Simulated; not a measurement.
Values are calculated unless marked as measured or tabulated.
The hassium ion Hs2+, 106 electrons, occupied as [Rn] 5f14 6d5 7s1.

Level of theory: scalar-relativistic Kohn-Sham, exchange-only PBE, spin-polarised, spherical densities, finite nucleus; open shells are filled with parallel spins first (spin-orbit coupling, left out, can overturn this in heavy ions); Fermi nuclear charge, rms radius 5.97 fm (estimated from 0.836 A^(1/3) + 0.57 fm) (a radial shooting solver on a logarithmic mesh with Libxc functionals).

Energy parts (hartree):
part                    energy
total              -42517.3483
kinetic             54613.6312
electron-nucleus  -111759.7843
Hartree             15257.7642
exchange             -628.9594

Orbitals (lengths in bohr, moments of r in powers of bohr; r(max) is where P^2 peaks):
orbital	occ.	eigenvalue (hartree)	r(max)
1s up	1	-6399.696	0.005804
1s down	1	-6399.696	0.005804
2s up	1	-1280.184	0.03683
2s down	1	-1280.179	0.03683
2p up	3	-986.5980	0.03347
2p down	3	-986.5930	0.03347
3s up	1	-339.8427	0.1060
3s down	1	-339.8409	0.1060
3p up	3	-261.0509	0.1133
3p down	3	-261.0490	0.1133
3d up	5	-209.3652	0.09359
3d down	5	-209.3616	0.09359
4s up	1	-95.29026	0.2348
4s down	1	-95.28572	0.2348
4p up	3	-69.75044	0.2598
4p down	3	-69.74627	0.2598
4d up	5	-50.06298	0.2623
4d down	5	-50.05799	0.2623
4f up	7	-31.22148	0.2219
4f down	7	-31.21680	0.2219
5s up	1	-24.10131	0.4706
5s down	1	-24.09038	0.4706
5p up	3	-15.70262	0.5346
5p down	3	-15.69311	0.5347
5d up	5	-8.67657	0.5903
5d down	5	-8.66674	0.5903
6s up	1	-4.52455	0.9542
6s down	1	-4.46990	0.9509
6p up	3	-2.43088	1.164
6p down	3	-2.32138	1.153
5f up	7	-2.24293	0.6699
5f down	7	-2.21708	0.6692
7s up	1	-0.89870	2.229
6d up	5	-0.86543	1.575
7s down	0	-0.74007	2.259
6d down	0	-0.70241	1.542
7p up	0	-0.52933	2.999

The highest occupied level is 6d up at -23.550 eV. Summed over all electrons, <r^2> = 61.82 bohr^2, which gives a Langevin (diamagnetic) susceptibility term of -49 x 10^-6 cm^3/mol. The electron density at the nucleus is 2.821e+07 e/bohr^3 (large components only).

Cost: the calculation behind this took 0.38 s on one thread (processor not recorded).
